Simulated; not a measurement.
cis-[Mn(NCS)2(H2O)4]+ (C2H8MnN2O4S2⁺), 19 atoms. Hardware: 2 threads of AMD EPYC 7R13 on a shared host and a share (18 GiB) of an NVIDIA H100 80GB HBM3.

The 6-31G sets use Cartesian d functions. Correlated methods freeze 23 core orbitals; core or outer-core shells of Mn are correlated, in sets that lack core-valence functions. Single mean-field runs in def2-TZVP are fitted with def2-universal-jkfit.

(1) How many basis functions does each of these runs have, and roughly what does it cost? r2SCAN-D4/def2-TZVP, charge 2 doublet at the geometry of the charge 1 triplet, energy, from earlier orbitals; def2-SVP, charge 1 quintet, CASSCF(4,5) and NEVPT2 averaged over 5 quintets and 12 triplets and 6 singlets; BHLYP-D4/def2-TZVP, charge 2 doublet at the geometry of the charge 1 triplet, energy, from earlier orbitals; PBE-D4/def2-SVP, charge 1 triplet, relaxation, 49 steps; PBE-D4/def2-SVP, charge 1 quintet, relaxation, 14 steps; PBE-D4/def2-TZVP, charge 2 doublet at the geometry of the charge 1 triplet, energy, from earlier orbitals; HF/def2-TZVP, charge 1 quintet, energy, from earlier orbitals; HF/def2-TZVP, charge 1 triplet, energy, from earlier orbitals; PBE0-D4/def2-SVP, charge 1 triplet, energy, from earlier orbitals; B97M-V/def2-TZVP, charge 1 triplet, energy, from earlier orbitals; CCSD(T)/def2-SVP, charge 1 triplet, energy, from earlier orbitals; B3LYP-D4/6-31G, charge 1 triplet, energy.

## Answers

(1) Other jobs shared the machine, so times can vary by a factor of up to 3.

```csv
run,functions,fitting or Cholesky vectors,wall time,peak host memory (GiB)
"HF/def2-TZVP, charge 1 quintet, energy, from earlier orbitals",415,1276,2.5 s,0.87
"PBE0-D4/def2-SVP, charge 1 triplet, energy, from earlier orbitals",219,2173,3.2 s,0.93
"B3LYP-D4/6-31G, charge 1 triplet, energy",143,1628,3.7 s,0.89
"PBE-D4/def2-TZVP, charge 2 doublet at the geometry of the charge 1 triplet, energy, from earlier orbitals",415,1276,7.5 s,0.98
"BHLYP-D4/def2-TZVP, charge 2 doublet at the geometry of the charge 1 triplet, energy, from earlier orbitals",415,1276,8.1 s,0.99
"r2SCAN-D4/def2-TZVP, charge 2 doublet at the geometry of the charge 1 triplet, energy, from earlier orbitals",415,1276,9 s,1.1
"B97M-V/def2-TZVP, charge 1 triplet, energy, from earlier orbitals",415,1276,16 s,1.4
"CCSD(T)/def2-SVP, charge 1 triplet, energy, from earlier orbitals",219,2173,20 s,1.8
"PBE-D4/def2-SVP, charge 1 quintet, relaxation, 14 steps",219,2533,27 s,0.92
"HF/def2-TZVP, charge 1 triplet, energy, from earlier orbitals",415,1276,54 s,1.6
"def2-SVP, charge 1 quintet, CASSCF(4,5) and NEVPT2 averaged over 5 quintets and 12 triplets and 6 singlets",219,4235,1.7 min,1.6
"PBE-D4/def2-SVP, charge 1 triplet, relaxation, 49 steps",219,2533,2.1 min,1.1
```
